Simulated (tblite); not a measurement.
Compound: C₄H₇Cl₂N.
SMILES with atom numbers: `[H]/[N:3]=[C:2](/[CH3:1])[CH2:4][CH:5]([Cl:6])[Cl:7]` (hydrogens: H8, H9, H10 on C1; H11 on N3; H12, H13 on C4; H14 on C5)

Computed with GFN2-xTB (tblite), gas phase: nudged elastic band of 9 images (0 to 8), spring 0.2 eV/Å², climbing image at the end, force threshold 0.05 eV/Å. No saddle search or frequency run followed, so the top image need not be a first-order saddle, and its height can exceed the method's true barrier by a kcal/mol or more.

The band describes a rotation about C4–C5 (chain CH2 carbon, CHCl2 carbon), followed by the dihedral C2–C4–C5–Cl7, from the optimised start (-172°) to a second optimised geometry at -66°.

Task: Give the energy profile along the converged band.

Result: 
```json
{"image": "0", "dihedral (°)": "-172", "E (kcal/mol)": "0.00", "C4–C5 (Å)": "1.518", "C2···Cl7 (Å)": "4.09", "largest true force (eV/Å)": "0.01"}
{"image": "1", "dihedral (°)": "-159", "E (kcal/mol)": "0.36", "C4–C5 (Å)": "1.521", "C2···Cl7 (Å)": "4.06", "largest true force (eV/Å)": "0.04"}
{"image": "2", "dihedral (°)": "-146", "E (kcal/mol)": "1.21", "C4–C5 (Å)": "1.525", "C2···Cl7 (Å)": "4.01", "largest true force (eV/Å)": "0.05"}
{"image": "3", "dihedral (°)": "-132", "E (kcal/mol)": "2.06", "C4–C5 (Å)": "1.529", "C2···Cl7 (Å)": "3.92", "largest true force (eV/Å)": "0.04"}
{"image": "4", "dihedral (°)": "-119", "E (kcal/mol)": "2.50", "C4–C5 (Å)": "1.531", "C2···Cl7 (Å)": "3.80", "largest true force (eV/Å)": "0.02"}
{"image": "5", "dihedral (°)": "-106", "E (kcal/mol)": "2.30", "C4–C5 (Å)": "1.529", "C2···Cl7 (Å)": "3.66", "largest true force (eV/Å)": "0.03"}
{"image": "6", "dihedral (°)": "-92", "E (kcal/mol)": "1.58", "C4–C5 (Å)": "1.525", "C2···Cl7 (Å)": "3.50", "largest true force (eV/Å)": "0.04"}
{"image": "7", "dihedral (°)": "-76", "E (kcal/mol)": "0.77", "C4–C5 (Å)": "1.520", "C2···Cl7 (Å)": "3.31", "largest true force (eV/Å)": "0.02"}
{"image": "8", "dihedral (°)": "-66", "E (kcal/mol)": "0.38", "C4–C5 (Å)": "1.518", "C2···Cl7 (Å)": "3.18", "largest true force (eV/Å)": "0.01"}
```

Barriers of this band. The top is image 4 at -119°: 2.50 kcal/mol forward and 2.12 kcal/mol back; the end lies 0.38 kcal/mol above the start. The central bond is 0.013 Å longer at the top than at the start.

Other torsions move too; by image: C1–C2–C4–C5 (-106, -106, -106, -106, -107, -107, -107, -107, -87°).

Task: What rate follows at 200 K for crossing this barrier forward?

Result: Taking the electronic barrier for the free energy of activation (no zero-point or entropy terms, transmission 1), rate = (kT/h)·exp(−ΔE/kT) ≈ 8 × 10^9 s⁻¹, whose inverse is 1 × 10^-10 s. An error of 1 kcal/mol in the barrier changes this by a factor of 12, and the method and the loose band can each miss by that much or more.

Task: How would the two end points share their population at 200 K, from these energies alone?

Result: exp(−ΔE/kT) with ΔE = 0.016 eV gives 0.4 for the higher one (end) against 1 for the lower, without vibrational, rotational or degeneracy terms. GFN2-xTB can put conformers this close in the wrong order.

What follows is the cost of the whole band run. On Arm Neoverse V2, one thread, no GPU (shared host), this took 2.4 s wall and 0.18 GiB of memory at its peak.
